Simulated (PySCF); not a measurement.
Structure from NMR data

The spectra below were simulated for a compound C$_{4}$H$_{4}$O$_{3}$Si.

1H NMR (500 MHz, computed): δ 4.85 (s, 2H), 3.64 (s, 2H).

13C{1H} NMR (computed): δ 254.6 (C), 248.0 (C), 91.2 (C), 41.8 (CH2).

Calculated, not measured (PySCF): geometry: GFN2-xTB, PBE0/pcSseg-1 with gauge-including orbitals. No solvent, non-relativistic Hamiltonian, one conformer, rapidly exchanging positions averaged.

δ = σ(ref) − σ, references computed at the same level: 1H, 13C against TMS.

Q: Choose the structure that fits.
A. O=COC1=CC(=O)[SiH2]1
B. O=C=C1CC(=O)[SiH2]O1
C. O=COC1=C[SiH2]C1=O

A: B. 

Rings plus π bonds: 4 (1 ring in the answer). 4 carbon signals for 4 carbons: no two carbons are equivalent. Carbon types of the structure: 3 × C, 1 × CH2, leaving 2 H on heteroatoms. δC 254.6: central carbon of a ketene. δC 248.0: carbonyl carbon. δC 91.2: terminal carbon of a ketene. δC 41.8: sp3 CH2 α to a carbonyl; α to the electron-withdrawing carbonyl group. δH 3.64: hydrogen on an sp3 CH2 α to a carbonyl.

The others: O=COC1=CC(=O)[SiH2]1 would give 3 signals for carbon-bound and other non-exchanging H, not 2; O=COC1=C[SiH2]C1=O would give 3 signals for carbon-bound and other non-exchanging H, not 2.

Shifts are as computed. Against solution values, carbons near 30 ppm lie about +3 ppm off and those near 130 ppm about +5 ppm. Of 1211 compounds with measured shifts, 218 miss one by over three times the rms of a fit or turn the order of signals round; such compounds aren't used in these exercises. Multiplicities follow the n + 1 count of equivalent neighbours, as no J values were calculated; m marks all less simple cases, F and P coupling included.

Cost: 3 timed runs behind this (PBE0/pcSseg-1 NMR shielding; inputs of 12 atoms) needed 66 to 69 s of wall time each, on one thread of Intel Xeon at 2.5 GHz. The hosts were shared with other jobs.
